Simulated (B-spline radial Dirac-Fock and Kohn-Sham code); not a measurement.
## Scattering functions of Mt⁶⁷⁺

System: meitnerium as Mt⁶⁷⁺ in the configuration [Kr] 4d6 (predicted ground configuration).

Input of the calculation (task.json; shells as n, l, electrons):

```json
{"items": [{
  "Z": 109,
  "q": 67,
  "cfg": [[1, 0, 2], [2, 0, 2], [2, 1, 6], [3, 0, 2], [3, 1, 6], [3, 2, 10], [4, 0, 2], [4, 1, 6], [4, 2, 6]],
  "A": 277,
  "rrms": 6.0196,
  "do": ["scatter"],
  "s": [0.0, 0.05, 0.1, 0.15, 0.2, 0.25, 0.3, 0.35, 0.4, 0.45, 0.5, 0.6, 0.7, 0.8, 0.9, 1.0, 1.1, 1.2, 1.4, 1.6, 1.8, 2.0, 2.5, 3.0, 3.5, 4.0, 5.0, 6.0],
  "pz": [0, 0.1, 0.2, 0.3, 0.4, 0.5, 0.6, 0.8, 1.0, 1.2, 1.4, 1.6, 1.8, 2.0, 2.5, 3.0, 4.0, 5.0, 7.0, 10.0, 15.0, 20.0, 30.0, 40.0, 60.0, 100.0],
  "hv_scatter": [8047.8, 10000, 17479.3, 50000, 100000, 200000, 500000, 1000000]
}]}
```

Launch: `python xray_run.py task.json out`

Model: relativistic Hartree-Fock (Dirac-Fock) wave functions, averaged over the configuration. Program: a radial B-spline solver. f₀ is the Fourier transform of the spherical electron density, S the Waller-Hartree incoherent function, and s = sin θ/λ.

```csv
s (Å⁻¹),f₀,S
0,42.000,0.000
0.05,41.978,0.020
0.1,41.911,0.079
0.15,41.799,0.176
0.2,41.644,0.312
0.25,41.446,0.484
0.3,41.207,0.691
0.35,40.926,0.932
0.4,40.607,1.205
0.45,40.249,1.507
0.5,39.856,1.836
0.6,38.971,2.567
0.7,37.966,3.376
0.8,36.862,4.244
0.9,35.678,5.152
1,34.433,6.083
1.1,33.148,7.021
1.2,31.841,7.956
1.4,29.231,9.781
1.6,26.724,11.518
1.8,24.409,13.155
2,22.336,14.697
2.5,18.282,18.166
3,15.540,21.081
3.5,13.543,23.451
4,11.874,25.385
5,9.024,28.464
6,6.964,30.910
```

f₀ starts at the number of electrons, 42, and has fallen to half at s ≈ 2.16 Å⁻¹. The sum of ⟨r²⟩ over the electrons is 1.215 bohr².
